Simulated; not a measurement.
Initial-state core-level shifts of the protactinium ion Pa3+ when its valence configuration changes from [Rn] 5f2. Calculated with a radial shooting solver on a logarithmic mesh with Libxc functionals: Dirac Kohn-Sham, LDA (Slater exchange, Perdew-Wang correlation), spin-unpolarised, spherical densities, finite nucleus; open shells are shared between the two j in proportion to 2j + 1; Fermi nuclear charge, rms radius 5.6995 fm. Shifts are changes of the shell-averaged eigenvalues in eV (positive: less bound); the change of the density at the nucleus, which sets a Mossbauer isomer shift, is in e/bohr^3, on a base of 5.698e+06.

| valence | 3s | 3d | 5s | 5p | density at nucleus |
|---|---|---|---|---|---|
| 5f1 7s1 | -7.227 | -7.209 | -6.995 | -6.878 | +377.6 |
| 5f1 6d1 | -5.247 | -5.220 | -5.066 | -4.957 | +91.9 |
| 6d2 | -10.995 | -10.937 | -10.531 | -10.282 | +195.4 |
| 5f1.5 7s0.5 | -3.512 | -3.503 | -3.412 | -3.358 | +181.3 |
| 5f1 7p1 | -8.451 | -8.433 | -8.207 | -8.086 | +123.7 |
| 6d1 7s1 | -13.087 | -13.039 | -12.558 | -12.297 | +498.1 |
| 7s2 | -15.238 | -15.200 | -14.631 | -14.358 | +821.8 |

Cost: 8 timed runs behind this took 0.23 to 0.27 s of wall time each (median 0.25 s), on one thread (processor not recorded).
